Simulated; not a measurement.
Several starts with the same atoms were relaxed. GeF3(CH3). Multiplicity 1 throughout.

Level of theory: PBE0/def2-TZVP, restricted.

```csv
,start,first stationary point,final structure,point group,ΔE (kcal/mol)
A,square pyramidal with the centre at the apex,"first-order saddle (C3v; tetrahedral; against the end: another conformation, F–Ge–C–H torsions 0/120° against 60°)","same bonds, tetrahedral",C3v,0.0
B,"seesaw, trans F/F",minimum,"same bonds, tetrahedral",C3v,0.0
C,tetrahedral,minimum,"same bonds, tetrahedral",C3v,0.0
D,square pyramidal with the centre at the apex,"first-order saddle (C3v; tetrahedral; against the end: another conformation, F–Ge–C–H torsions 0/120° against 60°)","same bonds, tetrahedral",C3v,0.0
E,"square planar, trans C/F, F/F",minimum,"same bonds, tetrahedral",C3v,0.0
F,"trigonal monopyramidal, C at the apex",minimum,"same bonds, tetrahedral",C3v,0.0
G,"square planar, trans C/F, F/F",minimum,"same bonds, tetrahedral",C3v,0.0
```

A symmetric start tends to keep its symmetry and may stop on a saddle point; such points were followed down their imaginary modes. ΔE is the electronic energy of the final structure above the lowest one found. Bonds are judged by distance (1.2 times the sum of covalent radii, 1.32 for bridging hydrogen, 1.5 where pieces are held stiffly; atoms across a flat four-ring of two O, N, S or halogen bridges, and doubly bridged s-block atoms, are not joined). A few starts can't show that the lowest structure is among them.
